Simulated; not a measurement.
Values are calculated unless marked as measured or tabulated.
All-electron atom: Og in [Rn] 5f14 6d8 7s2 7p6 7d2 (a chosen configuration; the ground configuration is not known). Level of theory: scalar-relativistic Kohn-Sham, PBE, spin-unpolarised, spherical densities, point nucleus (a radial shooting solver on a logarithmic mesh with Libxc functionals).

Radial electron density D(r) = 4 pi r^2 rho(r):

r (bohr),D(r) (e/bohr)
0.0005966,67.81
0.0007058,78.18
0.0008416,90.25
0.0009955,102.9
0.001178,116.4
0.001393,130.6
0.001648,145.0
0.001949,159.1
0.002325,172.8
0.00275,183.9
0.003253,192.1
0.003848,196.4
0.004552,196.2
0.005385,191.2
0.006421,181.9
0.007595,170.8
0.008985,160.9
0.01063,156.1
0.01257,160.1
0.01487,175.0
0.01759,199.2
0.02098,227.8
0.02482,248.0
0.02936,252.1
0.03473,237.7
0.04108,214.1
0.0486,198.8
0.05795,206.9
0.06855,233.2
0.08109,252.6
0.09592,241.5
0.1135,205.2
0.1342,177.5
0.1601,183.0
0.1893,199.6
0.224,186.4
0.2649,139.5
0.3134,96.82
0.3708,84.85
0.4421,88.44
0.523,81.17
0.6186,62.47
0.7318,44.89
0.8657,33.27
1.024,24.76
1.211,17.46
1.445,11.78
1.709,8.458
2.021,6.286
2.391,4.448
2.829,2.810
3.346,1.584
3.99,0.8314
4.72,0.4849
5.583,0.3143
6.605,0.2056
7.813,0.1220
9.242,0.06230
11.02,0.02550
13.04,0.008746
15.42,0.002306
18.24,0.0004479

D(r) has 5 maxima, at r = 0.00414, 0.0280, 0.0837, 0.195, 0.446 bohr, and minima at 0.0108, 0.0502, 0.142, 0.368 bohr, inside which lie 1.75, 10.31, 30.19, 62.96 electrons.

The calculation behind this took 0.27 s of wall time on one thread (processor not recorded).
